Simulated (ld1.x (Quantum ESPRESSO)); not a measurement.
## Plane-wave convergence, TM potential for B (Z = 5)

ld1.x (Quantum ESPRESSO) 7.5 input, shortened:

```
&input
   title='B', zed=5., rel=1, dft='PZ', iswitch=3,
   config='[He] 2s2 2p1 3d-2'
 /
 &inputp
   pseudotype=2, tm=.true., lloc=0,
   nlcc=.true.
 /
3
2P  2  1   1.00   0.00  3.80  3.80  0.0
3D  3  2  -2.00  -0.15  3.00  3.00  0.0
2S  1  0   2.00   0.00  1.40  1.40  0.0
 &test
   configts(1)='2s2 2p1'
 /
```

The pseudo-atom Hamiltonian at the reference potential is diagonalised in spherical Bessel functions j_l(qr) that vanish at 20 bohr, with q² up to the cutoff. All-electron valence levels (Ry): 2p -0.2734, 2s -0.6901.

Q: How do the lowest levels (Ry) of each channel move with the cutoff, and are there ghosts?

A:

```csv
cutoff (Ry),p #1,p #2,d #1,s #1,s #2,f #1,Σ f·Δε (mRy)
8,-0.2677,0.0325,0.0681,-0.6444,-0.0056,0.1141,97.2
10,-0.2727,0.0322,0.0681,-0.6565,-0.0063,0.1141,68.0
15,-0.2734,0.0322,0.0681,-0.6764,-0.0076,0.1141,27.5
18,-0.2734,0.0322,0.0681,-0.6846,-0.0081,0.1141,11.1
21,-0.2734,0.0322,0.0681,-0.6873,-0.0083,0.1141,5.7
30,-0.2734,0.0322,0.0681,-0.6889,-0.0084,0.1141,2.4
35,-0.2734,0.0322,0.0681,-0.6890,-0.0084,0.1141,2.4
40,-0.2734,0.0322,0.0681,-0.6891,-0.0084,0.1141,2.1
45,-0.2734,0.0322,0.0681,-0.6893,-0.0084,0.1141,1.7
55,-0.2734,0.0322,0.0681,-0.6898,-0.0084,0.1141,0.6
60,-0.2734,0.0322,0.0681,-0.6900,-0.0084,0.1141,0.3
400,-0.2734,0.0322,0.0681,-0.6901,-0.0085,0.1141,0.0
```

Result: no extra level below or beside the all-electron valence levels (p, d, s, f tested); 10 mRy is reached at 21 Ry and 1 mRy at 50 Ry.

Its largest configuration-test error is +565 meV.

Run time: the calculation behind this took 1.2 s of wall time on one thread (processor not recorded).
